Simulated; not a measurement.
Q: Coulomb parameter of the 5f shell of the berkelium ion Bk+ in the model configuration [Rn] 5f8.5 7s1.5, as a second difference U = [E(n + 0.5) + E(n - 0.5) - 2 E(n)] / (0.5)^2 with all orbitals relaxed. "Bare": the charge of the atom changes with n. "Screened": the 7s shell takes up the change at fixed total charge, which measures U(5f,5f) + U(7s,7s) - 2 U(5f,7s). All-electron calculation, scalar-relativistic Kohn-Sham, LDA (Slater exchange, Perdew-Wang correlation), spin-unpolarised, spherical densities, point nucleus. Program: a radial shooting solver on a logarithmic mesh with Libxc functionals. Estimate both.

A: U(bare) = 12.584 eV, U(screened by 7s) = 3.932 eV, against the Slater integral F0(5f,5f) = 20.716 eV with frozen orbitals.

Run times: 5 timed runs behind this needed 0.19 to 0.2 s of wall time each (median 0.2 s), on one thread (processor not recorded).
